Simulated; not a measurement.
Relaxation of CH2(OH)2 (start shape: trigonal monopyramidal, O at the apex). Method: PBE/def2-TZVP, restricted.

Input:
```yaml
crystal:
  periodic: [false, false, false]
  atoms:
    - { symbol: C, position_ang: [-0.2004, 0.0, -0.6132] }
    - { symbol: O, position_ang: [-0.2004, 0.0, 0.8885] }
    - { symbol: H, position_ang: [-1.0795, 0.0, 1.2984] }
    - { symbol: O, position_ang: [1.3013, 0.0, -0.6132] }
    - { symbol: H, position_ang: [1.7112, 0.0, 0.2659] }
    - { symbol: H, position_ang: [-0.7661, 0.9799, -0.6132] }
    - { symbol: H, position_ang: [-0.7661, -0.9799, -0.6132] }
basis:
  gaussian: { orbitals: def2-TZVP }
hamiltonian:
  xc: pbe
magnetization:
  spin_polarized: false
relax:
  f_tol: 0.004
  max_steps: 150
  escape_saddle: false
```

Output:

```
[...]
integrals: 0.03 GiB planned
658 factors; their error is unknown
mean field: 0.27 GiB planned
mean field evaluation 1: about -5182.2777 eV, gradient 6.9e1 eV
mean field evaluation 2: about -5152.1370 eV, gradient 1.4e2 eV
mean field evaluation 4: about -5190.1422 eV, gradient 1.1e1 eV
mean field evaluation 8: about -5190.3916 eV, gradient 2.0e-1 eV
mean field evaluation 16: about -5190.3724 eV, gradient 1.1e-4 eV
mean field -5190.37241247 eV, -190.7426679975 hartree, gradient 8.5e-6 eV, S^2 0.000000; 0 other end points of the search recorded, 0 dependent functions left out
the calculation of the forces begins
reference -5190.37244345 eV, -190.7426691361 hartree; 13, 13 occupied and 104, 104 virtual orbitals, 658 factors
relax step   1: F+E_penalty+E_count = -5190.37241247 eV  Δ(F+E_penalty+E_count) = +0.000e0 eV  max|allowed force component| = 6.040e0 eV/Å  Δτ_max = 0.0000 Å  (29 SCF iters, accepted)
these checks for a lower state are left out or cut short: starts, cluster_reference, orbital_swaps, neighbouring_geometries, increment
integrals: 0.03 GiB planned
658 factors; their error is unknown
mean field: 0.27 GiB planned
mean field -5191.99643506 eV, -190.8023497268 hartree, gradient 1.0e-5 eV, S^2 0.000000; 0 other end points of the search recorded, 0 dependent functions left out
the calculation of the forces begins
reference -5191.99646803 eV, -190.8023509386 hartree; 13, 13 occupied and 104, 104 virtual orbitals, 658 factors
relax step   2: F+E_penalty+E_count = -5191.99643506 eV  Δ(F+E_penalty+E_count) = -1.624e0 eV  max|allowed force component| = 2.018e0 eV/Å  Δτ_max = 0.1949 Å  (37 SCF iters, accepted)
these checks for a lower state are left out or cut short: starts, cluster_reference, orbital_swaps, neighbouring_geometries, increment
integrals: 0.03 GiB planned
658 factors; their error is unknown
mean field: 0.27 GiB planned
mean field evaluation 32: about -5192.2388 eV, gradient 2.4e-4 eV
mean field -5192.23882263 eV, -190.8112573056 hartree, gradient 2.1e-5 eV, S^2 0.000000; 0 other end points of the search recorded, 0 dependent functions left out
the calculation of the forces begins
reference -5192.23885534 eV, -190.8112585077 hartree; 13, 13 occupied and 104, 104 virtual orbitals, 658 factors
relax step   3: F+E_penalty+E_count = -5192.23882263 eV  Δ(F+E_penalty+E_count) = -2.424e-1 eV  max|allowed force component| = 6.522e-1 eV/Å  Δτ_max = 0.0728 Å  (30 SCF iters, accepted)
these checks for a lower state are left out or cut short: starts, cluster_reference, orbital_swaps, neighbouring_geometries, increment
integrals: 0.03 GiB planned
658 factors; their error is unknown
mean field: 0.27 GiB planned
mean field -5192.25860605 eV, -190.8119843332 hartree, gradient 9.4e-6 eV, S^2 0.000000; 0 other end points of the search recorded, 0 dependent functions left out
the calculation of the forces begins
reference -5192.25863867 eV, -190.8119855319 hartree; 13, 13 occupied and 104, 104 virtual orbitals, 658 factors
relax step   4: F+E_penalty+E_count = -5192.25860605 eV  Δ(F+E_penalty+E_count) = -1.978e-2 eV  max|allowed force component| = 7.993e-1 eV/Å  Δτ_max = 0.0548 Å  (32 SCF iters, accepted)
these checks for a lower state are left out or cut short: starts, cluster_reference, orbital_swaps, neighbouring_geometries, increment
integrals: 0.03 GiB planned
658 factors; their error is unknown
mean field: 0.27 GiB planned
mean field -5192.26916619 eV, -190.8123724109 hartree, gradient 9.9e-6 eV, S^2 0.000000; 0 other end points of the search recorded, 0 dependent functions left out
the calculation of the forces begins
reference -5192.26919882 eV, -190.8123736103 hartree; 13, 13 occupied and 104, 104 virtual orbitals, 658 factors
relax step   5: F+E_penalty+E_count = -5192.26916619 eV  Δ(F+E_penalty+E_count) = -1.056e-2 eV  max|allowed force component| = 1.653e-1 eV/Å  Δτ_max = 0.0249 Å  (31 SCF iters, accepted)
these checks for a lower state are left out or cut short: starts, cluster_reference, orbital_swaps, neighbouring_geometries, increment
integrals: 0.03 GiB planned
658 factors; their error is unknown
mean field: 0.27 GiB planned
mean field -5192.27035564 eV, -190.8124161227 hartree, gradient 9.6e-6 eV, S^2 0.000000; 0 other end points of the search recorded, 0 dependent functions left out
the calculation of the forces begins
reference -5192.27038827 eV, -190.8124173215 hartree; 13, 13 occupied and 104, 104 virtual orbitals, 658 factors
relax step   6: F+E_penalty+E_count = -5192.27035564 eV  Δ(F+E_penalty+E_count) = -1.189e-3 eV  max|allowed force component| = 1.873e-2 eV/Å  Δτ_max = 0.0075 Å  (32 SCF iters, accepted)
these checks for a lower state are left out or cut short: starts, cluster_reference, orbital_swaps, neighbouring_geometries, increment
integrals: 0.03 GiB planned
658 factors; their error is unknown
mean field: 0.27 GiB planned
mean field evaluation 64: about -5192.2704 eV, gradient 1.7e-4 eV
mean field -5192.27037423 eV, -190.8124168057 hartree, gradient 9.9e-6 eV, S^2 0.000000; 0 other end points of the search recorded, 0 dependent functions left out
the calculation of the forces begins
reference -5192.27040685 eV, -190.8124180044 hartree; 13, 13 occupied and 104, 104 virtual orbitals, 658 factors
relax step   7: F+E_penalty+E_count = -5192.27037423 eV  Δ(F+E_penalty+E_count) = -1.859e-5 eV  max|allowed force component| = 9.871e-3 eV/Å  Δτ_max = 0.0013 Å  (33 SCF iters, accepted)
these checks for a lower state are left out or cut short: starts, cluster_reference, orbital_swaps, neighbouring_geometries, increment
integrals: 0.03 GiB planned
658 factors; their error is unknown
mean field: 0.27 GiB planned
mean field -5192.27037716 eV, -190.8124169133 hartree, gradient 9.8e-6 eV, S^2 0.000000; 0 other end points of the search recorded, 0 dependent functions left out
the calculation of the forces begins
reference -5192.27040978 eV, -190.8124181121 hartree; 13, 13 occupied and 104, 104 virtual orbitals, 658 factors
relax step   8: F+E_penalty+E_count = -5192.27037716 eV  Δ(F+E_penalty+E_count) = -2.929e-6 eV  max|allowed force component| = 8.042e-3 eV/Å  Δτ_max = 0.0013 Å  (32 SCF iters, accepted)
these checks for a lower state are left out or cut short: starts, cluster_reference, orbital_swaps, neighbouring_geometries, increment
integrals: 0.03 GiB planned
658 factors; their error is unknown
mean field: 0.27 GiB planned
mean field -5192.27038025 eV, -190.8124170269 hartree, gradient 9.9e-6 eV, S^2 0.000000; 0 other end points of the search recorded, 0 dependent functions left out
the calculation of the forces begins
reference -5192.27041287 eV, -190.8124182256 hartree; 13, 13 occupied and 104, 104 virtual orbitals, 658 factors
relax step   9: F+E_penalty+E_count = -5192.27038025 eV  Δ(F+E_penalty+E_count) = -3.090e-6 eV  max|allowed force component| = 2.443e-4 eV/Å  Δτ_max = 0.0003 Å  (32 SCF iters, accepted)
integrals: 0.03 GiB planned
658 factors; their error is unknown
mean field: 0.27 GiB planned
mean field evaluation 96: about -5192.2844 eV, gradient 1.1e0 eV
mean field -5192.27038025 eV, -190.8124170269 hartree, gradient 9.9e-6 eV, S^2 0.000000; 1 other end points of the search recorded, 0 dependent functions left out
the calculation of the forces begins
reference -5192.27041287 eV, -190.8124182256 hartree; 13, 13 occupied and 104, 104 virtual orbitals, 658 factors
Total energy: -5192.27041287 eV, -190.8124182256 hartree
Atom 0 at    -0.167492    -0.000000    -0.344038 Å, force    -0.000244     0.000000     0.000038 eV/Å
Atom 1 at    -0.233270    -0.000000     1.076979 Å, force     0.000138    -0.000000    -0.000131 eV/Å
Atom 2 at    -1.165822     0.000000     1.351185 Å, force    -0.000124     0.000000     0.000066 eV/Å
Atom 3 at     1.191378     0.000000    -0.700433 Å, force     0.000131     0.000000    -0.000031 eV/Å
Atom 4 at     1.685852     0.000000     0.138389 Å, force    -0.000021    -0.000000     0.000003 eV/Å
Atom 5 at    -0.655323     0.905226    -0.761042 Å, force     0.000060    -0.000012     0.000027 eV/Å
Atom 6 at    -0.655323    -0.905226    -0.761042 Å, force     0.000060     0.000012     0.000027 eV/Å
Dipole moment:    -0.376406    -0.000000     0.193845 e Å
```

Vibrations at the relaxed geometry, end of the output:

```
WARN: phonons: modes at or below zero, which the zero-point energy, F, S and C_V leave out: 2, the lowest at -389.89 cm⁻¹ …
Total energy: -5192.27040600 eV, -190.8124179731 hartree
Atom 0 at    -0.167492     0.000000    -0.344038 Å, force    -0.000348    -0.000000    -0.000042 eV/Å
Atom 1 at    -0.233270     0.000000     1.076979 Å, force     0.000165    -0.000000    -0.000137 eV/Å
Atom 2 at    -1.165822     0.000000     1.351185 Å, force    -0.000128    -0.000000     0.000083 eV/Å
Atom 3 at     1.191378     0.000000    -0.700433 Å, force     0.000232    -0.000000    -0.000044 eV/Å
Atom 4 at     1.685852     0.000000     0.138389 Å, force    -0.000051     0.000000     0.000026 eV/Å
Atom 5 at    -0.655323     0.905226    -0.761042 Å, force     0.000065    -0.000005     0.000057 eV/Å
Atom 6 at    -0.655323    -0.905226    -0.761042 Å, force     0.000065     0.000005     0.000057 eV/Å
Dipole moment:    -0.376405     0.000000     0.193845 e Å
Vibrations: -389.89 -123.26 490.87 971.59 1033.98 1119.50 1171.34 1196.06 1312.01 1422.83 1503.96 2870.86 2891.31 3689.68 3710.84 cm⁻¹, zero-point energy 1.449675 eV
```

Outcome: the intended bonds are there, in a shape that is tetrahedral; saddle of order 2, 390i, 123i cm⁻¹. The symmetry of the start probably held the run here. Following the imaginary modes down leads 3.10 kcal/mol lower, to a minimum (same bonds, tetrahedral; Cs). Another start of this set ends 2.68 kcal/mol lower than that end (tetrahedral, C2; another conformation, with H–O–C–O torsions of 62° against 79° in the Cs minimum). Bonds are judged by distance (1.2 times the sum of covalent radii, 1.32 for bridging hydrogen, 1.5 where pieces are held stiffly; atoms across a flat four-ring of two O, N, S or halogen bridges, and doubly bridged s-block atoms, are not joined).
